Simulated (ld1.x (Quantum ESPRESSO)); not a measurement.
# Transferability test, TM potential for Ac

| Item | Value |
| --- | --- |
| Element | actinium (Ac) |
| Generator | ld1.x (Quantum ESPRESSO) 7.5 |
| Type | norm-conserving Troullier–Martins (Kleinman–Bylander form) |
| Functional | PBE |
| Relativity | non-relativistic |
| Frozen core | [Rn] |
| Valence charge | 3 |
| Reference configuration | 5f0 6d1 7s2 7p0 |
| Partial waves | 7p (bound, empty): rc 3.40 bohr; 6d (bound): rc 2.95 bohr; 5f (bound, empty): rc 1.80 bohr; 7s (bound): rc 3.65 bohr |
| Local potential | the s channel |
| Core correction | Bessel-smoothed model core, default radius (core density twice the valence density) |

Energies are relative to the spin-unpolarised reference configuration 5f0 6d1 7s2 7p0; without spin polarisation the order of configurations can differ from experiment. Not all tests gave a result: 1 of 7 tests not solved or not reliable. Left out of the table: 5f1 6d1 7s0 7p0 (solver errors, printed error -999 meV).

```
valence configuration  charge  ΔE all-electron (eV)  error AE − PS (meV)
      5f0 6d1 7s1 7p0      +1                 5.406                 -2.6
      5f0 6d1 7s0 7p0      +2                15.282                  -48
      5f0 6d0 7s2 7p1       0                 2.747                  -69
      5f0 6d1 7s0 7p2       0                 3.918                  -24
      5f0 6d0 7s2 7p0      +1                 6.747                  -69
```

Task: What are ΔE and the potential's error for 5f0 6d1 7s1.5 7p0?

Result: ΔE = 2.172 eV all-electron; the error (AE − PS) is -0.1 meV.

Note: ghost state, extra bound levels that the all-electron valence spectrum of the same l lacks: p at -20.9 eV. A true bound ghost makes a file unfit for plane-wave use.

Cost: the run behind this needed 1.7 s on one thread (processor not recorded).
